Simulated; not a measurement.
Question: The radon ion Rn2+, configuration [Hg] 6p3 7p1 (not the ground configuration). All-electron calculation, scalar-relativistic Kohn-Sham, r2SCAN, spin-polarised, spherical densities, finite nucleus; open shells are filled with parallel spins first (spin-orbit coupling, left out, can overturn this in heavy ions); meta-GGA in the generalised Kohn-Sham scheme; Fermi nuclear charge, rms radius 5.6915 fm. Program: a radial shooting solver on a logarithmic mesh with Libxc functionals. Some entries of the table are withheld. Estimate them.

orbital  occ.  eigenvalue (hartree)  <1/r> (bohr^-1)  <r> (bohr)
1s up       1             -3626.963            109.2     0.01504
1s down     1             -3626.958            109.2     0.01504
2s up       1             -662.4546            25.72     0.06324
2s down     1             -662.4540            25.72     0.06324
2p up       3             -561.9529            22.18     0.05800
2p down     3             -561.9502            22.18     0.05800
3s up       1             -163.6581            9.532      0.1630
3s down     1             -163.6565            9.532      0.1630
3p up       3             -135.1255            8.514      0.1659
3p down     3             -135.1233            8.514      0.1659
3d up       5             -107.6840            7.947      0.1506
3d down     5             -107.6817            7.947      0.1506
4s up       1             -40.01600            4.122      0.3565
4s down     1             -40.01155            4.121      0.3565
4p up       3             -30.63636            3.683      0.3813
4p down     3             -30.63189            3.683      0.3812
4d up       5             -20.26564            3.318      0.3986
4d down     5             -20.26051            3.319      0.3985
4f up       7              -8.98317            2.950      0.4073
4f down     7              -8.97737            2.950      0.4071
5s up       1              -8.47092            1.783      0.7707
5s down     1              -8.45767            1.781      0.7714
5p up       3              -5.73396            1.541      0.8711
5p down     3              -5.72513            1.539      0.8711
5d up       5              -2.66894            1.223       1.074
5d down     5              -2.65145            1.232       1.064
6s up       1              -1.72678           0.7196       1.796
6s down     1              -1.60278           0.7406       1.762
6p up       3              -1.11946           0.5884         (1)
6p down     0              -0.96988           0.5976         (2)
7p up       1              -0.37948           0.2441       5.058

Answer: 
(1) 6p up <r> (bohr): 2.163
(2) 6p down <r> (bohr): 2.142

Run time: the calculation behind this needed 0.29 s of wall time on one thread (processor not recorded).
